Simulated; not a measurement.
Program: an electronic-structure code.

input.yaml

```yaml
crystal:
  periodic: [false, false, false]
  atoms:
    - { symbol: Si, position_ang: [-0.044653, -0.117622, 0.406053] }
    - { symbol: H, position_ang: [0.102053, 0.129202, 1.871896] }
    - { symbol: O, position_ang: [1.392335, -0.666798, -0.26294] }
    - { symbol: H, position_ang: [2.190777, -0.17915, 0.002443] }
    - { symbol: O, position_ang: [-0.581238, 1.343856, -0.188679] }
    - { symbol: H, position_ang: [-0.929247, 1.299309, -1.097344] }
    - { symbol: O, position_ang: [-1.154222, -1.298986, 0.006702] }
    - { symbol: H, position_ang: [-0.746106, -2.158311, -0.19883] }
basis:
  gaussian: { orbitals: def2-SVP }
hamiltonian:
  xc: pbe
neb:
  order_check: false
  images: 5
  f_tol: 0.03
  max_iterations: 8
  optimiser: lbfgs
  climbing: immediate
  final_atoms:
    - { symbol: H, position_ang: [-0.87041323, -2.06052839, -0.16738403] }
    - { symbol: O, position_ang: [-0.5592238, -1.19143113, -0.48089588] }
    - { symbol: H, position_ang: [-0.71100981, 1.13074346, -1.35379622] }
    - { symbol: O, position_ang: [-0.97894875, 1.37591043, -0.44494778] }
    - { symbol: H, position_ang: [1.22622722, -0.71314617, 0.09353116] }
    - { symbol: O, position_ang: [1.39325935, 0.05769235, 0.69333022] }
    - { symbol: H, position_ang: [1.65622068, -0.34907455, 1.54307509] }
    - { symbol: Si, position_ang: [-0.92641266, 0.10133401, 0.65638845] }
  initial_path: idpp
```

Launched with:

```bash
$ dft run input.yaml --threads 1 --pin off --max-ram 2048MiB --backend cpu --events-out ev --progress --plain --runs-dir out
```

Question: Does this input run?

Answer: The input was rejected before any iteration.

```
Error: 8 input errors — fix all and re-run
  1. invalid value for `neb.final_atoms`: atom 0 is H but atom 0 of crystal.atoms is Si — the final endpoint must list the same atoms in the same order
  2. invalid value for `neb.final_atoms`: atom 1 is O but atom 1 of crystal.atoms is H — the final endpoint must list the same atoms in the same order
  3. invalid value for `neb.final_atoms`: atom 2 is H but atom 2 of crystal.atoms is O — the final endpoint must list the same atoms in the same order
  4. invalid value for `neb.final_atoms`: atom 3 is O but atom 3 of crystal.atoms is H — the final endpoint must list the same atoms in the same order
  5. invalid value for `neb.final_atoms`: atom 4 is H but atom 4 of crystal.atoms is O — the final endpoint must list the same atoms in the same order
  6. invalid value for `neb.final_atoms`: atom 5 is O but atom 5 of crystal.atoms is H — the final endpoint must list the same atoms in the same order
  7. invalid value for `neb.final_atoms`: atom 6 is H but atom 6 of crystal.atoms is O — the final endpoint must list the same atoms in the same order
  8. invalid value for `neb.final_atoms`: atom 7 is Si but atom 7 of crystal.atoms is H — the final endpoint must list the same atoms in the same order
```

Run time: the PBE/def2-SVP path search behind this (8 atoms in its input) lasted 0.03 s of wall time on one thread of Arm Neoverse V1. The host was shared, so the time is rough. The program was a development build.
